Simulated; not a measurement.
One change: `CC(C)([SiH3])S` becomes `C[C](C)([AlH2])S`.

PBE0-D4/def2-TZVP geometries, multiplicity 1. Each molecule was computed in one conformer, which needn't be the lowest.

```
                                          property  `CC(C)([SiH3])S`
               HOMO–LUMO gap (PBE/def2-TZVPP) / eV              4.85
size of the dipole moment (ωB97M-V/def2-TZVPP) / D              1.69
                LUMO energy (PBE0/def2-TZVPP) / eV              0.12
  size of the dipole moment (B3LYP/def2-TZVPP) / D              1.71
             HOMO energy (ωB97M-V/def2-TZVPP) / eV             -9.13
           HOMO–LUMO gap (ωB97M-V/def2-TZVPP) / eV             11.01
```

Q: Give the same properties after the change, and the shifts. (Best estimate.)

A: Computed: 
```json
{"property": "HOMO–LUMO gap (PBE/def2-TZVPP) / eV", "`C[C](C)([AlH2])S`": "3.22", "shift": "-1.63"}
{"property": "size of the dipole moment (ωB97M-V/def2-TZVPP) / D", "`C[C](C)([AlH2])S`": "1.62", "shift": "-0.07"}
{"property": "LUMO energy (PBE0/def2-TZVPP) / eV", "`C[C](C)([AlH2])S`": "-1.53", "shift": "-1.65"}
{"property": "size of the dipole moment (B3LYP/def2-TZVPP) / D", "`C[C](C)([AlH2])S`": "1.63", "shift": "-0.08"}
{"property": "HOMO energy (ωB97M-V/def2-TZVPP) / eV", "`C[C](C)([AlH2])S`": "-9.01", "shift": "0.12"}
{"property": "HOMO–LUMO gap (ωB97M-V/def2-TZVPP) / eV", "`C[C](C)([AlH2])S`": "9.05", "shift": "-1.96"}
```

With PBE0 the HOMO rises by 0.11 eV and the LUMO falls by 1.65 eV, so the gap narrows by about 1.76 eV. PBE moves the HOMO by 0.09 eV and ωB97M-V by 0.12 eV. Dipoles are sizes alone; their direction can turn.

B3LYP here is the variant with VWN-RPA as its local correlation; programs differ in this.

Positive LUMOs are unbound, so they and the gaps depend on the basis.

Wall-clock times of runs on species here (14 to 15 atoms): PBE0-D4/def2-TZVPP single point (2 runs), 4.2 to 5.5 s each on 2 to 4 threads, plus one NVIDIA H100 GPU for one of the runs; wB97M-V/def2-TZVPP single point (2 runs), 4.2 to 19 s each on 2 to 4 threads, plus one NVIDIA H100 GPU for one of the runs; PBE0-D4/def2-TZVP relaxation (2 runs), 15 to 35 s each on 2 to 4 threads, plus one NVIDIA H100 GPU for one of the runs. They ran on AMD EPYC 7R13 or Arm Neoverse V1. The hosts and some GPUs were shared with other jobs. The program was a development build.
